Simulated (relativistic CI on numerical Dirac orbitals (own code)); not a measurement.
## Radial parameters of At XI

These numbers are calculated, not measured: Dirac-Coulomb-Breit CI, KLI orbitals optimised for each configuration, model QED (radiative potential, 1s self-energy scaled to tabulated hydrogen-like ionisation energies), unscaled Slater integrals (own radial code, finite nucleus).

Slater integrals F^k, G^k are unscaled and averaged over j, outside the closed core [Kr] 4d10 4f14; ζ comes from projecting the Hamiltonian with its Breit term on Σ l·s of the shell.

- 5s2 5p6 5d7: F^2(5d,5d) = 102970, F^4(5d,5d) = 70272, ζ(5d) = 14436 cm⁻¹; <r>(5d) = 1.027, <r^2>(5d) = 1.188 (bohr units).
- 5s2 5p6 5d6 6s: F^2(5d,5d) = 103530, F^4(5d,5d) = 70678, ζ(5d) = 14790, G^2(5d,6s) = 27692 cm⁻¹; <r>(5d) = 1.02, <r^2>(5d) = 1.174, <r>(6s) = 1.551, <r^2>(6s) = 2.667 (bohr units).
- 5s2 5p6 5d6 5f: F^2(5d,5d) = 103390, F^4(5d,5d) = 70575, ζ(5d) = 14723, F^2(5d,5f) = 79384, F^4(5d,5f) = 51661, G^1(5d,5f) = 93515, G^3(5d,5f) = 58414, G^5(5d,5f) = 41908, ζ(5f) = 925.44 cm⁻¹; <r>(5d) = 1.022, <r^2>(5d) = 1.177, <r>(5f) = 1.383, <r^2>(5f) = 2.178 (bohr units).

Question: Give the Racah parameters of the d shell in 5s2 5p6 5d7.

Answer: B = F²/49 − 5F⁴/441 = 1305 cm⁻¹ and C = 35F⁴/441 = 5577 cm⁻¹.

In this model ζ of a weakly bound d, f or g electron outside closed shells comes out too small, for d by up to a factor of two or three and at times with the wrong sign; that of an outer p electron is too small as well.

Averages of the first 10 configurations, taken without configuration mixing, which lowers the lowest level and can move excited configurations by several eV; other configurations of the list can lie among them:

| Configuration | Parity | States | Average energy above the lowest level (eV) |
| --- | --- | --- | --- |
| 5s2 5p6 5d7 | even | 120 | 7.8 |
| 5s2 5p6 5d6 6s | even | 420 | 52.7 |
| 5s2 5p6 5d6 5f | odd | 2940 | 86.5 |
| 5s2 5p5 5d8 | odd | 270 | 99.2 |
| 5s2 5p6 5d5 6s2 | even | 252 | 100.5 |
| 5s2 5p6 5d6 6p | odd | 1260 | 75.1 |
| 5s2 5p6 5d6 5g | even | 3780 | 133.4 |
| 5s2 5p4 5d9 | even | 150 | 192.3 |
| 5s2 5p6 5d5 6s 6p | odd | 3024 | 121.6 |
| 5s 5p6 5d8 | even | 90 | 173.0 |

Run time: the calculation behind this took 3.7 s of wall time on one thread (processor not recorded).
